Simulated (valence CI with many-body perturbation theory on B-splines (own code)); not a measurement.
## Pa86+: one-electron terms

Calculated by configuration interaction combined with many-body perturbation theory (CI+MBPT): three valence electrons over a frozen Dirac-Fock core [He], a basis of 11 s, 11 p, 9 d, 7 f, 5 g, 2 h, 1 i functions for each j, with the one-electron correlation potential Σ1 (screened to all orders), the two-electron term Σ2, the three-electron term Σ3, Breit, model QED; selected single and double excitations, second order for the rest (own B-spline code, finite nucleus).

No measured spectrum was set against this ion. As an estimate, large intervals hold to a few tenths of a per cent, small ones and those within an open d or f shell to about a per cent.

These are the spectroscopic orbitals of the CI (the correlating ones are not listed), shaped by the core and the other valence electrons. h is the expectation value of the core's Dirac-Fock operator, without the valence repulsion; Σ1 is computed up to l = 3 at one energy for each symmetry, that of its lowest orbital but kept below the first core excitation, so for empty shells it is not the orbital's own correlation shift; Breit and QED include the response of the core.

```csv
Orbital,h (hartree),Σ1 (cm⁻¹),Breit (cm⁻¹),QED (cm⁻¹),⟨r⟩ (bohr)
2s1/2,-1177.7,-1918,265696,359434,0.05564
3s1/2,-503.88,-511,72475,103267,0.1323
4s1/2,-275.85,-203,28152,41902,0.2439
5s1/2,-173.29,-101,13917,20899,0.3898
2p1/2,-1167.3,-6091,542300,43370,0.04484
3p1/2,-501.07,-1459,140181,9336,0.1222
4p1/2,-274.73,-567,53493,3604,0.2341
5p1/2,-172.73,-278,26269,1765,0.3805
2p3/2,-1020,-2579,141662,61084,0.05412
3p3/2,-457.14,-632,41162,16319,0.1356
4p3/2,-256.43,-250,22683,6634,0.2520
5p3/2,-163.47,-124,11466,3332,0.4028
3d3/2,-456.35,-284,4825,293,0.1134
4d3/2,-256.09,-126,2686,442,0.2302
5d3/2,-163.3,-66.0,1252,289,0.3814
3d5/2,-445.22,-213,1481,4970,0.1178
4d5/2,-251.35,-93.8,833,2378,0.2355
5d5/2,-160.87,-48.9,387,1275,0.3877
4f5/2,-251.31,-20.8,28.4,-549,0.2016
5f5/2,-160.85,-12.0,23.7,-258,0.3541
4f7/2,-249.06,-18.5,8.7,546,0.2045
5f7/2,-159.7,-10.5,7.3,303,0.3573
5g7/2,-159.69,,0.1,-186,0.3116
5g9/2,-159.01,,0.0,149,0.3137
```

Among the shells of the start configuration 2s2 2p1, Σ1 is largest in size for 2p1/2, where it is 0.0024 % of h.

Lowest root of each symmetry, sizes in configuration state functions:

```
  J  Parity  Roots  Reference  Variational  Second order  Change by selected CI (cm⁻¹)  Change by second order (cm⁻¹)
1/2    even     19         50        11174          4199                        -24195                              0
3/2    even     21         70        17562          9760                        -13414                             -1
5/2    even     14         66        17247         22553                        -16246                             -1
7/2    even      5         41        13506         16273                         -7302                             -4
9/2    even      2         23         8864          8253                        -12439                             -3
1/2     odd     18         48        10753          5941                        -21684                              0
3/2     odd     23         72        17758         13992                        -17010                              0
5/2     odd     13         62        17255         18644                        -18649                             -1
7/2     odd      6         43        12851         16955                        -12779                             -2
9/2     odd      2         20         6429         11062                         -7462                             -4
```

Run time: the calculation behind this took 5.2 min of wall time on one thread of AMD EPYC 7R43 (Zen 3). The host was shared with other jobs, which can slow a run.
